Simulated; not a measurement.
The numbers below are computed, except where a source is named.
All-electron atom: Fe4+ in [Ar] 3d3.75 4s0.25 (fractional occupations, a model configuration).

Level of theory: non-relativistic Kohn-Sham, RPBE, spin-polarised, spherical densities, point nucleus; open shells are filled with parallel spins first (a radial shooting solver on a logarithmic mesh with Libxc functionals).

Energy parts (eV):
total: -34268.745
kinetic: 34244.920
electron-nucleus: -80172.756
Hartree: 13119.956
exchange-correlation: -1460.865

Orbitals (lengths in bohr, moments of r in powers of bohr; r(max) is where P^2 peaks):
orbital  occ.  eigenvalue (eV)     <r^2>   r(max)
1s up       1        -6996.949  0.004690  0.03895
1s down     1        -6996.944  0.004689  0.03895
2s up       1        -871.7656   0.08611   0.2253
2s down     1        -869.3864   0.08573   0.2251
2p up       3        -760.6169   0.06894   0.1812
2p down     3        -758.8574   0.06856   0.1810
3s up       1        -154.6202    0.7334   0.7014
3s down     1        -149.5271    0.7403   0.7029
3p up       3        -121.6664    0.7979   0.7059
3p down     3        -116.6210    0.8103   0.7082
3d up    3.75         -67.6693    0.9918   0.6694
3d down     0         -62.6984     1.047   0.6779
4s up    0.25         -44.8261     4.888    1.895
4s down     0         -42.8341     4.870    1.906

The highest occupied level is 4s up at -44.826 eV. The configuration is held as typed, so some empty levels lie below it. The spin density at the nucleus is 2.053 e/bohr^3 (1s 0.005, 2s -2.148, 3s 1.191, 4s 3.004), a Fermi contact field of 108 T. The density falls to 0.001 e/bohr^3 at r = 2.78 bohr. The electron density at the nucleus is 1.193e+04 e/bohr^3.

Run time: the calculation behind this needed 0.17 s of wall time on one thread (processor not recorded).
